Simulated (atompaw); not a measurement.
**PBE PAW (atompaw) dataset for Ti (Z = 22), scalar-relativistic all-electron reference.**

titanium, PAW, made with atompaw 4.2.0.5 (PBE, scalar-relativistic). Core [Ne], reference 3s2 3p6 3d2 4s1.5 4p0 (charge +0.5). Waves: 3s (bound): rc 1.55 bohr; 4s (bound): rc 3.00 bohr; 3p (bound): rc 1.65 bohr; 4p (bound, empty): rc 1.90 bohr; 3d (bound): rc 3.00 bohr; 3d channel at -0.05 Ry: rc 3.00 bohr. Local part: troulliermartins scheme with l = 3 at -0.5 Ry, radius 2.30 bohr. Core correction: smooth core density matched at 2.20 bohr. Augmentation charge: sinc compensation charge, radius 2.85 bohr; PAW radius 3.00 bohr; waves and projectors: custom rrkj vanderbiltortho.

Does the generator finish with these settings?

No. atompaw 4.2.0.5 stopped with "atompaw: The overlap operator has at least one negative eigenvalue!": the overlap operator built from these waves and projectors is not positive definite.

Timing: the atompaw run behind this lasted 1.5 s of wall time on one thread (processor not recorded).
